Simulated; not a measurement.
Isolated molecules relaxed with PBE0-D4/def2-TZVP; ΔE leaves out vibrations. CCSD(T)/CBS adds triple-zeta CCSD(T) − MP2 to the extrapolated MP2 energy (def2 sets, frozen cores). This one scheme is used for every species. Functionals use def2-TZVPP. Each species was taken in one conformer, which may not be the lowest.

Consider the formal hydrolysis of the Si–C bond: `C[Si](F)([SiH3])S` + H₂O → `O[Si](F)([SiH3])S` + CH₄.

```tsv
level	ΔE (eV)
ωB97M-V	-1.12
HF/CBS(def2)	-1.30
```

(1) What does CCSD(T)/CBS give? (An estimate is asked.)

Largest T1 diagnostic among the species: 0.013.

## Answers

(1) The program gave: -1.08 eV. The listed levels differ from it by -0.04, -0.22 eV.

In def2-TZVPP, CCSD(T) changes the Hartree–Fock value by +0.19 eV (the triples alone add +0.02 eV) and MP2 changes it by +0.18 eV. The D4 term adds +0.04 eV with B3LYP and +0.03 eV with PBE0; it sums over pairs of atoms, weighted by their polarisabilities, and B3LYP, whose exchange is more repulsive, gets the larger term.

B3LYP here is the variant with VWN-RPA as its local correlation; programs differ in this.

CCSD(T)/CBS has its own doubt, a few kJ/mol and more with outer-core shells, so smaller differences from it don't rank the levels.

Wall times of runs on species here (3 to 12 atoms): B97M-V/def2-TZVPP single point (2 runs), 0.55 to 1 s each on 2 threads; CCSD(T)/def2-TZVPP single point (4 runs), 0.3 s to 3.6 min each on 2 to 4 threads. The processor was Arm Neoverse V2 (where recorded). Some hosts were shared with other jobs. The program was a development build.
